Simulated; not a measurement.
The gradient vanishes at this geometry of [InH3Cl]− (point group C3v).

```xyz
5

In    -0.2144     0.0000     0.1197
Cl     2.0147     0.0000    -1.0168
H     -0.2124     1.4785     1.0766
H     -1.3754     0.0000    -1.2046
H     -0.2124    -1.4785     1.0766
```
Charge -1, spin multiplicity 1.

### Question
Is this stationary point a minimum or a saddle point for r2SCAN/def2-TZVPD with def2 ECPs, restricted? Give the evidence from the Hessian.

### Answer
Minimum. Harmonic wavenumbers (cm⁻¹): 254, 423, 423, 606, 606, 628, 1637, 1637, 1676.
